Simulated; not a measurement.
Values are calculated unless marked as measured or tabulated.
Kinetic energies: the exact non-interacting value of the Kohn-Sham orbitals and orbital-free approximations, as 100 (|E| - |E exact|)/|E exact|, negative where the magnitude is too small. Species: Og [Rn] 5f14 6d10 7s2 7p6; Au [Xe] 4f14 5d10 6s1. Level of theory: non-relativistic Kohn-Sham, exchange-only B88, spin-polarised, spherical densities, point nucleus (a radial shooting solver on a logarithmic mesh with Libxc functionals). Every spin shell is full or empty, so the densities are truly spherical. Functionals are evaluated on that one density, not self-consistently.

functional            Og       Au
exact (hartree)  46324.4  17865.7
Thomas-Fermi       -4.08    -4.65
von Weizsacker    -68.95   -64.45
TF + vW           +26.98   +30.91
TF + vW/9          -0.63    -0.70
TF + vW/5          +2.13    +2.46
revAPBEK           +0.15    +0.17
Perdew 92          -0.62    -0.69
Thakkar            -0.89    -0.79
Pearson            -0.74    -0.85
LKT               +13.75   +15.97
PG1               +10.67   +12.45
Ernzerhof          -0.46    -0.48

Time and hardware: of two timed runs behind this, the shorter needed 0.29 s of wall time and the longer 0.36 s, on one thread of AMD EPYC 7R43. The hosts were shared with other jobs.
